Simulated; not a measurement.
N3+, configuration [He] 2s1 2p1 (not the ground configuration). Method: non-relativistic Kohn-Sham, SOGGA, spin-polarised, spherical densities, point nucleus; open shells are filled with parallel spins first; computed with a radial shooting solver on a logarithmic mesh with Libxc functionals.

X-ray form factor f0, the Fourier transform of the density (f0(0) = 4):

| sin(theta)/lambda (1/angstrom) | f0 (electrons) |
|---|---|
| 0.05 | 3.948 |
| 0.1 | 3.800 |
| 0.15 | 3.576 |
| 0.2 | 3.307 |
| 0.25 | 3.022 |
| 0.3 | 2.744 |
| 0.4 | 2.273 |
| 0.5 | 1.940 |
| 0.6 | 1.720 |
| 0.8 | 1.454 |
| 1 | 1.261 |
| 1.25 | 1.036 |
| 1.5 | 0.831 |
| 2 | 0.515 |

The run behind this took 0.11 s of wall time on one thread of Arm Neoverse N1. The host was shared with other jobs.
